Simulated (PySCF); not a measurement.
What happened in this job?

A core-ionisation job on C2H4BP, SMILES `C#CBP`. Method: delta-SCF UKS HF, pcX-2 on the ionised atom, pcseg-1 elsewhere, spin-free X2C in PySCF 2.14.0.

Driver input (Å, PBE0-D3(BJ)/def2-SVP geometry):

```
{"job": {"kind": "xps", "xc": "HF"}, "charge": 0, "multiplicity": 1}
C      2.2695    -0.2752    -0.1822
C      1.1367     0.1754    -0.1262
B     -0.2711     0.7162    -0.0426
P     -1.7598    -0.3801    -0.3777
H      3.2697    -0.6681    -0.2326
H     -0.4648     1.8999     0.0994
H     -1.4165    -1.6038     0.2551
H     -2.7091     0.1160     0.5540
```

Output:

```
ground state, core basis on atom 0 (C), 111 functions
  cycle   1  E = -444.11275545  |g| = 3.36e-01
  cycle   2  E = -444.16223400  |g| = 9.99e-02
  cycle   3  E = -444.16679201  |g| = 4.21e-02
  cycle   4  E = -444.16744763  |g| = 1.54e-02
  cycle   5  E = -444.16754519  |g| = 4.74e-03
  cycle   6  E = -444.16756950  |g| = 2.10e-03
  cycle   7  E = -444.16757640  |g| = 8.93e-04
  cycle   8  E = -444.16757787  |g| = 4.32e-04
  E(ground) = -444.16757787 Eh
hole in C 1s of atom 0
  cycle   1  E = -432.90516528  |g| = 1.48e+00
  cycle   2  E = -433.12943020  |g| = 9.88e-01
  cycle   3  E = -433.46022763  |g| = 2.03e-01
  cycle   4  E = -433.47886397  |g| = 5.68e-02
  cycle   5  E = -433.48145024  |g| = 2.83e-02
  ... (6 cycles left out)
  cycle  12  E = -433.49456843  |g| = 1.19e-03
  cycle  13  E = -433.49458353  |g| = 8.56e-04
  cycle  14  E = -433.49459459  |g| = 5.28e-04
  cycle  15  E = -433.49459717  |g| = 5.88e-04
  cycle  16  E = -433.49459855  |g| = 2.85e-04
  E(ion) = -433.49459855 Eh   <S^2> = 1.2548   hole on atom = 1.000   binding energy = 290.427 eV
ground state, core basis on atom 1 (C), 111 functions
  cycle   1  E = -444.16823970  |g| = 2.60e-02
  cycle   2  E = -444.16829718  |g| = 7.85e-03
  cycle   3  E = -444.16830783  |g| = 5.34e-03
  cycle   4  E = -444.16831463  |g| = 3.93e-04
  E(ground) = -444.16831463 Eh
hole in C 1s of atom 1
  cycle   1  E = -432.93175843  |g| = 1.49e+00
  cycle   2  E = -433.15621027  |g| = 9.62e-01
  cycle   3  E = -433.46782936  |g| = 2.25e-01
  cycle   4  E = -433.48948555  |g| = 5.16e-02
  cycle   5  E = -433.49172871  |g| = 2.68e-02
  ... (5 cycles left out)
  cycle  11  E = -433.50502053  |g| = 2.82e-03
  cycle  12  E = -433.50505753  |g| = 2.03e-03
  cycle  13  E = -433.50507839  |g| = 7.18e-04
  cycle  14  E = -433.50508263  |g| = 5.88e-04
  cycle  15  E = -433.50508483  |g| = 2.07e-04
  E(ion) = -433.50508483 Eh   <S^2> = 1.2665   hole on atom = 1.000   binding energy = 290.161 eV
ground state, core basis on atom 2 (B), 111 functions
  cycle   1  E = -444.15692042  |g| = 2.40e-02
  cycle   2  E = -444.15700200  |g| = 4.55e-03
  cycle   3  E = -444.15700817  |g| = 2.48e-03
  cycle   4  E = -444.15700969  |g| = 6.13e-04
  cycle   5  E = -444.15700984  |g| = 2.78e-04
  E(ground) = -444.15700984 Eh
hole in B 1s of atom 2
  cycle   1  E = -436.51782563  |g| = 1.15e+00
  cycle   2  E = -436.67179342  |g| = 7.19e-01
  cycle   3  E = -436.91430240  |g| = 2.02e-01
  cycle   4  E = -436.93613355  |g| = 4.96e-02
  cycle   5  E = -436.93791537  |g| = 1.94e-02
  ... (40 cycles left out)
  cycle  46  E = -436.94044641  |g| = 7.42e-03
  cycle  47  E = -436.94026062  |g| = 7.56e-03
  cycle  48  E = -436.94037699  |g| = 7.60e-03
  cycle  49  E = -436.94029838  |g| = 7.47e-03
  cycle  50  E = -436.94046138  |g| = 8.61e-03
hole again with damping 0.5
  cycle   1  E = -436.51782563  |g| = 1.15e+00
  cycle   2  E = -436.67179342  |g| = 7.19e-01
  cycle   3  E = -436.93383893  |g| = 7.40e-02
  cycle   4  E = -436.93615455  |g| = 4.03e-02
  cycle   5  E = -436.93708373  |g| = 2.79e-02
  ... (70 cycles left out)
  cycle  76  E = -436.94040436  |g| = 5.76e-03
  cycle  77  E = -436.94063729  |g| = 6.88e-03
  cycle  78  E = -436.94055291  |g| = 7.62e-03
  cycle  79  E = -436.94060104  |g| = 7.76e-03
  cycle  80  E = -436.94068075  |g| = 9.08e-03
hole again, all orbitals by overlap
  cycle   1  E = -436.51782563  |g| = 1.15e+00
  cycle   2  E = -436.67179342  |g| = 7.19e-01
  cycle   3  E = -436.93383893  |g| = 7.40e-02
  cycle   4  E = -436.93615455  |g| = 4.03e-02
  cycle   5  E = -436.93708373  |g| = 2.79e-02
  ... (70 cycles left out)
  cycle  76  E = -436.94040436  |g| = 5.76e-03
  cycle  77  E = -436.94063729  |g| = 6.88e-03
  cycle  78  E = -436.94055291  |g| = 7.62e-03
  cycle  79  E = -436.94060104  |g| = 7.76e-03
  cycle  80  E = -436.94068075  |g| = 9.08e-03
  E(ion) = -436.94068075 Eh   <S^2> = 1.0328   hole on atom = 1.000   binding energy = 196.366 eV
ground state, core basis on atom 3 (P), 122 functions
  cycle   1  E = -444.25955076  |g| = 8.36e-02
  cycle   2  E = -444.25971422  |g| = 7.02e-03
  cycle   3  E = -444.25972299  |g| = 1.95e-03
  cycle   4  E = -444.25972428  |g| = 8.23e-04
  cycle   5  E = -444.25972464  |g| = 4.31e-04
  E(ground) = -444.25972464 Eh
hole in P 1s of atom 3
  cycle   1  E = -364.10459255  |g| = 4.68e+00
  cycle   2  E = -365.10084693  |g| = 1.07e+00
  cycle   3  E = -365.21596011  |g| = 9.93e-02
  cycle   4  E = -365.21852400  |g| = 2.55e-02
  cycle   5  E = -365.21882057  |g| = 9.23e-03
  cycle   6  E = -365.21888243  |g| = 3.43e-03
  cycle   7  E = -365.21890188  |g| = 1.79e-03
  cycle   8  E = -365.21891139  |g| = 8.75e-04
  cycle   9  E = -365.21891402  |g| = 3.79e-04
  E(ion) = -365.21891402 Eh   <S^2> = 0.7545   hole on atom = 1.000   binding energy = 2150.810 eV
hole in P 2p of atom 3
  cycle   1  E = -438.88639813  |g| = 1.34e+00
  cycle   2  E = -439.21641529  |g| = 4.59e-01
  cycle   3  E = -439.25628773  |g| = 3.31e-02
  cycle   4  E = -439.25689255  |g| = 2.25e-02
  cycle   5  E = -439.25719794  |g| = 7.98e-03
  cycle   6  E = -439.25730815  |g| = 4.63e-03
  cycle   7  E = -439.25736671  |g| = 2.18e-03
  cycle   8  E = -439.25738178  |g| = 7.90e-04
  cycle   9  E = -439.25738346  |g| = 3.00e-04
  E(ion) = -439.25738346 Eh   <S^2> = 0.7635   hole on atom = 1.002   binding energy = 136.121 eV
  2p3/2 = 135.831 eV   2p1/2 = 136.682 eV
```

The program numbers atoms from 0. The 2p3/2 and 2p1/2 values come from a spin–orbit splitting computed afterwards; their 2:1 mean is the average over the three 2p orbitals and can differ from the one hole solved.

Q: Which binding energies of this run can't be used, and why?

A: 1 of 5 holes failed. The driver asks that ground and ion SCF both reach |g| < 5e-4 and that the core orbital is emptied to over 0.9. Failed: B1s on atom 2 (core orbital emptied to 1.000, ⟨S²⟩ = 1.033, so the hole stayed but an SCF missed its threshold). Passed: C1s on atom 0, C1s on atom 1, P1s on atom 3, P2p on atom 3.

Q: What would you do next?

A: Discard what failed. Damping and filling all orbitals by overlap were tried in this run and didn't help; a first stage with the core hole frozen, a second-order or squared-gradient solver, or a restricted open-shell scheme is left to try.

On Arm Neoverse N1, one thread (shared host), this took 49 s of wall time and 0.43 GiB of memory at its peak.
